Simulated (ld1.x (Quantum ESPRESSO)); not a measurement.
## Wu–Cohen RRKJ dataset for Fr (Z = 87), scalar-relativistic all-electron reference.

* Element: francium (Fr)
* Generator: ld1.x (Quantum ESPRESSO) 7.5
* Type: norm-conserving RRKJ (Kleinman–Bylander form)
* Functional: Wu–Cohen
* Relativity: scalar-relativistic
* Frozen core: [Xe] 4f14 5d10
* Valence charge: 9
* Reference configuration: 6s2 6p6 6d0 7s0.5 7p0.5
* Partial waves: 6s (bound): rc 2.10 bohr; 6p (bound): rc 2.85 bohr; 5f channel at 0.4 Ry: rc 3.50 bohr; 6d (bound, empty): rc 4.20 bohr
* Local potential: the d channel
* Core correction: a·sin(br)/r model core inside 1.55 bohr
* rho0: 0.02

Occupied shells without a wave of their own: 7p, 7s. They enter only through the test configuration that unscreens the potential, and ld1.x also counts them in the model core charge.

All-electron outer shells of the reference configuration (Wu–Cohen, scalar-relativistic, ld1.x):

```
shell  level (eV)  outermost node (bohr)  outermost maximum (bohr)
   5p     -144.33                   0.44                      0.79
   5d      -58.41                   0.47                      0.90
   6s      -29.34                   0.88                      1.58
   6p      -13.04                   1.01                      1.93
   7s       -2.48                   2.11                      4.47
   7p       -0.95                   2.79                      7.27
   6d       -0.59                   1.28                      3.80
```

Results:

```
Cutoffs needed           : 35 Ry and 45 Ry (the cutoffs (Ry, on a coarse ladder) from which the occupation-weighted sum of valence levels, in a spherical-Bessel basis at the reference potential, stays within 10 and 1 mRy of its value at 400 Ry)
Ghost test               : no extra level below or beside the all-electron valence levels (s, p, f, d tested) (spherical-Bessel basis up to 400 Ry, 20 bohr box)
Largest excitation error : -254 meV (all-electron minus pseudo) for 6s2 6p6 6d0 7s0 7p0, out of 7 test configurations
```

ld1.x takes every shell without a wave as core, so the model core holds the 7p, 7s electrons as well and exchange and correlation see them twice. This cancels in the reference configuration, but the file is broken for other ones, and its errors say nothing about a proper core correction.

Generation and tests took about 2.2 s on one core of a shared server CPU.
